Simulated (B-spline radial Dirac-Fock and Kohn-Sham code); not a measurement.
## Hs⁷³⁺: scattering cross sections and density moments

System: hassium as Hs⁷³⁺ in the configuration [Ar] 3d10 4s2 4p5 (predicted ground configuration).

Input of the calculation (task.json; shells as n, l, electrons):

```json
{"items": [{
  "Z": 108,
  "q": 73,
  "cfg": [[1, 0, 2], [2, 0, 2], [2, 1, 6], [3, 0, 2], [3, 1, 6], [3, 2, 10], [4, 0, 2], [4, 1, 5]],
  "A": 269,
  "rrms": 5.9666,
  "do": ["scatter"],
  "s": [0.0, 0.09, 0.11, 0.13, 0.15, 0.17, 0.2, 0.24, 0.28, 0.33, 0.39, 0.46, 0.54, 0.63, 0.75, 0.88, 1.03, 1.21, 1.42, 1.67, 1.96, 2.31, 2.71],
  "pz": [0, 0.1, 0.14, 0.19, 0.27, 0.38, 0.53, 0.74, 1.0, 1.4, 2.0, 2.8, 3.9, 5.5, 7.6, 11.0, 15.0, 21.0, 29.0, 40.0, 56.0],
  "hv_scatter": [1000, 2000, 8047.8, 10000, 30000, 100000, 200000, 500000]
}]}
```

Launch: `python xray_run.py task.json out`

Method: Dirac-Fock orbitals of the configuration average with a finite nucleus. Computed with a radial atomic solver.

- Sum of ⟨r⟩: 4.046 bohr
- Sum of ⟨r²⟩: 0.7303 bohr²
- Sum of ⟨1/r⟩: 895.88 per bohr
- Langevin diamagnetic susceptibility: -0.578 × 10⁻⁶ cm³/mol
- Lamb shielding (α²/3)Σ⟨1/r⟩: 15900 ppm

Coherent scattering is the Thomson cross section weighted by f₀², without anomalous dispersion; incoherent scattering is Klein-Nishina weighted by S. The Lamb formula is the non-relativistic shielding expression. Electron correlation is left out. A dash stands where the photon energy is too low for the impulse approximation behind that column.

```
hν (keV)  coherent (b)  incoherent (b)  incoherent per electron (b)
       1         814.1               –                            –
       2         811.7               –                            –
  8.0478         765.3               –                            –
      10         740.8               –                            –
      30         438.5           4.744                        0.136
     100         100.2           10.06                        0.287
     200         33.91           10.91                        0.312
     500         6.923           9.192                        0.263
```

Incoherent scattering overtakes coherent scattering between 200 and 500 keV.
